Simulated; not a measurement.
Reaction (ligand exchange at a B–O bond): `COB(C)O[SiH3]` + NH₃ → `CB(N)O[SiH3]` + CH₃OH

Computed with an electronic-structure code on PBE0-D4/def2-TZVP structures; ΔE is electronic, products minus reactants. CCSD(T)/CBS is the MP2 limit (def2-TZVPP, def2-QZVPP) plus CCSD(T) − MP2 in def2-TZVPP, frozen cores. This one scheme is used for every species. Functionals use def2-TZVPP. B3LYP here is the variant with VWN-RPA as its local correlation; programs differ in this. Each species was taken in one conformer, which may not be the lowest.

```tsv
level	ΔE (kJ/mol)	difference from CCSD(T)/CBS
PBE-D4	23.9	-3.6
r2SCAN-D4	27.1	-0.4
PBE0-D4	23.5	-4.0
B3LYP-D4	27.1	-0.4
ωB97X-V	26.3	-1.2
ωB97M-V	26.3	-1.2
B2PLYP	26.4	-1.1
PBE	22.0	-5.5
r2SCAN	26.2	-1.3
PBE0	21.6	-5.9
B3LYP	24.2	-3.3
HF/def2-TZVPP	26.1	-1.4
MP2/def2-TZVPP	27.6	0.1
SCS-MP2/def2-TZVPP	27.3	-0.2
CCSD/def2-TZVPP	27.7	0.2
CCSD(T)/def2-TZVPP	28.7	1.2
HF/def2-QZVPP	26.4	-1.1
MP2/def2-QZVPP	27.0	-0.5
SCS-MP2/def2-QZVPP	26.8	-0.7
HF/CBS(def2)	26.4	-1.1
MP2/CBS(def2)	26.4	-1.1
CCSD/CBS(def2)	26.5	-1.0
CCSD(T)/CBS	27.5	0
```

Largest T1 diagnostic among the species: 0.012.

CCSD(T)/CBS has its own doubt, a few kJ/mol and more with outer-core shells, so smaller differences from it don't rank the levels.

Wall-clock times of runs on species here: PBE0-D4/def2-TZVP relaxation (4 runs), 2.4 s to 2 min each. They ran on 2 to 4 threads of AMD EPYC 7R13 (where recorded), plus one NVIDIA H100 GPU for one of the runs. Some shared hosts and GPUs; development build.
